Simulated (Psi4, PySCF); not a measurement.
Relaxed torsion scan: C4H14SSi2, SMILES CC(C)(C)[SiH2][SiH2]S. Scanned: dihedral C2–Si5–Si6–S7; all other coordinates were relaxed at GFN2-xTB. GFN2-xTB can order the conformers of Si and Ge chains otherwise than DFT does. Points at φ and −φ are mirror images. Heavy atoms are numbered in the order of the SMILES CC(C)(C)[SiH2][SiH2]S, hydrogens after them in the order of the atoms that carry them; the mirror image has the same energies with the sign of each dihedral reversed.

Computed with: RHF/3-21G = restricted Hartree-Fock/3-21G, density fitting // GFN2-xTB (PySCF 2.14.0); PBE-D3(BJ)/def2-SVP // GFN2-xTB (Psi4).

Energies relative to the lowest point of each profile, in kcal/mol:

| φ / ° | RHF/3-21G |
|---|---|
| -150 | 1.17 |
| -120 | 1.04 |
| -90 | 0.38 |
| -60 | 0.00 |
| -30 | 0.31 |
| 0 | 0.75 |
| 30 | 0.31 |
| 60 | 0.00 |
| 90 | 0.38 |
| 120 | 1.04 |
| 150 | 1.17 |
| 180 | 1.09 |

Question: Predict the corresponding PBE-D3(BJ)/def2-SVP column.

Answer: -150: 1.48; -120: 1.48; -90: 0.53; -60: 0.01; -30: 0.00; 0: 0.41; 30: 0.00; 60: 0.01; 90: 0.53; 120: 1.48; 150: 1.48; 180: 1.40 (kcal/mol).
